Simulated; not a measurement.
Consider the ligand exchange at the Hf–N bond: `C[N](C)[Hf]([F])([N](C)C)[N](C)C` + H₂Se → `C[N](C)[Hf]([F])([SeH])[N](C)C` + `CNC`.

Isolated molecules relaxed with PBE0-D4/def2-TZVP; ΔE leaves out vibrations. CCSD(T)/CBS is the MP2 limit (def2-TZVPP, def2-QZVPP) plus CCSD(T) − MP2 in def2-TZVPP, frozen cores. DFT in def2-TZVPP. B3LYP here is the variant with VWN-RPA as its local correlation; programs differ in this. HSE06 is defined as in plane-wave codes. def2 core potentials past Kr. For Hf, Se outer-core shells are correlated without core-valence functions, which leaves a few kJ/mol of doubt a bond. Scalar relativity is left out up to krypton. Each species was taken in one conformer, which may not be the lowest.

```json
{"level": "revPBE-D4", "ΔE (kJ/mol)": "-48.4"}
{"level": "HSE06-D4", "ΔE (kJ/mol)": "-56.6"}
{"level": "B3LYP", "ΔE (kJ/mol)": "-55.3"}
{"level": "HSE06", "ΔE (kJ/mol)": "-61.1"}
```

(1) What does CCSD(T)/CBS give? (An estimate is asked.)

Largest T1 diagnostic among the species: 0.014.

## Answers

(1) The program gave: -52.5 kJ/mol. The listed levels differ from it by 4.1, -4.1, -2.8, -8.6 kJ/mol.

From r2SCAN to r2SCAN0 (25 % exact exchange), in def2-TZVPP and without D4, ΔE moves by −5.0 kJ/mol. At CCSD(T), def2-SVP lies +22.6 kJ/mol from the extrapolated value and def2-TZVPP +5.9 kJ/mol. Leaving LDA and LC-ωPBE aside and taking each functional with its dispersion term where it has one, the values, not all of them listed here, spread over 16.2 kJ/mol, from PBE-QIDH to BLYP-D4. LDA lies +7.5 kJ/mol from PBE without D4.

CCSD(T)/CBS has its own doubt, a few kJ/mol and more with outer-core shells, so smaller differences from it don't rank the levels.

Wall times of runs on species here (3 to 29 atoms): revPBE-D4/def2-TZVPP single point (4 runs), 0.45 to 7.5 s each on 2 to 11 threads, plus one NVIDIA H100 GPU for 2 of the runs; CCSD(T)/def2-TZVPP single point (4 runs), 1.4 s to 1.7 min each on 2 to 11 threads, plus one NVIDIA H100 GPU for 2 of the runs. The processor was AMD EPYC 7R13 (where recorded). Some hosts and some GPUs were shared, so the times are rough. The program was a development build.
